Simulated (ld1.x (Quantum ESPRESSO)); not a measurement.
**manganese (Mn): excitation energies, all-electron against TM**

* Element: manganese (Mn)
* Generator: ld1.x (Quantum ESPRESSO) 7.5
* Type: norm-conserving Troullier–Martins (Kleinman–Bylander form)
* Functional: LDA (PZ)
* Relativity: fully relativistic
* Frozen core: [Ne]
* Valence charge: 15
* Reference configuration: 3s2 3p6 3d5 4s2 4p0
* Partial waves: 3s (bound): rc 1.10 bohr; 3p (bound): rc 1.50 bohr; 3d (bound): rc 1.90 bohr
* Local potential: the d channel
* Core correction: Bessel-smoothed model core inside 0.95 bohr

Open shells are filled in proportion to 2j + 1 (rel_dist='average').

Occupied shells without a wave of their own: 4s. They enter only through the test configuration that unscreens the potential, and ld1.x also counts them in the model core charge.

Energies are relative to the spin-unpolarised reference configuration 3s2 3p6 3d5 4s2 4p0; without spin polarisation the order of configurations can differ from experiment. The d channel is local and has no spin–orbit splitting in the pseudo-atom.

ld1.x takes every shell without a wave as core, so the model core holds the 4s electrons as well and exchange and correlation see them twice. This cancels in the reference configuration, but the file is broken for other ones, and its errors say nothing about a proper core correction.

| valence configuration | charge | ΔE all-electron (eV) | error AE − PS (meV) |
| --- | --- | --- | --- |
| 3s2 3p6 3d5 4s1 4p0 | +1 | 8.654 | -23 |
| 3s2 3p6 3d5 4s0 4p0 | +2 | 24.531 | -563 |
| 3s2 3p6 3d4 4s0 4p0 | +3 | 57.342 | -1341 |
| 3s2 3p6 3d5.5 4s1.5 4p0 | 0 | -0.505 | +79 |
| 3s2 3p6 3d6 4s1 4p0 | 0 | -0.398 | +175 |
| 3s2 3p6 3d5 4s1.5 4p0 | +0.5 | 3.465 | +28 |
| 3s1 3p6 3d5 4s2 4p0 | +1 | 93.050 | +40 |

Levels in the configuration 3s2 3p6 3d5.5 4s1.5 4p0:

| level | all-electron (eV) | pseudo (eV) |
| --- | --- | --- |
| 3s j=1/2 | -83.062 | -83.187 |
| 3p j=1/2 | -53.076 | -53.182 |
| 3p j=3/2 | -51.806 | -51.909 |
| 3d j=3/2 | -5.196 | -5.226 |
| 3d j=5/2 | -5.084 | -5.226 |
| 4s j=1/2 | -4.779 | -4.690 |

The calculation behind this took 1.9 s of wall time on one thread (processor not recorded).
